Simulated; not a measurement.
The gradient vanishes at this geometry of S4Si2 (point group C2v).

```xyz
6

Si     2.2849    -0.1550     0.0000
Si     1.0082     2.0564     0.0000
S     -0.9894     1.7554     0.0000
S     -2.1716    -0.0825     0.0000
S     -1.1575    -1.8398     0.0000
S      1.0254    -1.7344     0.0000
```
Charge 0, spin multiplicity 1.

Q: Minimum or saddle, according to PBE0-D3(BJ)/def2-TZVP, restricted as run?

A: First-order saddle, 138i cm⁻¹. Harmonic wavenumbers (cm⁻¹): 138i, 64, 104, 125, 174, 242, 274, 332, 334, 482, 584, 604. The lowest imaginary mode moves mainly S4, S5. Stepping along it and relaxing lowers the energy by 18.4 kcal/mol: the network is kept, and the end is three-dimensional, 6 bonds (4 S with 2 neighbours, 2 Si with 2 neighbours), SMILES [si]1ssss[si]#1 (that point against this one: Si–Si 2.41 against 2.55 Å; S–Si 2.09 against 2.02 Å; sorted bond angles differing by up to 19°; S–S–S–S torsions 86° against 0°), and the point group is then C2 (minimum). The finite-difference Hessian keeps the D3 coordination weights fixed. Another start of this set ends 74.7 kcal/mol lower than the final point (S=[Si]1S[Si]2=[S][S]12; C1). The multiplicity was held at 1; other spin states were not compared, and one may lie lower.
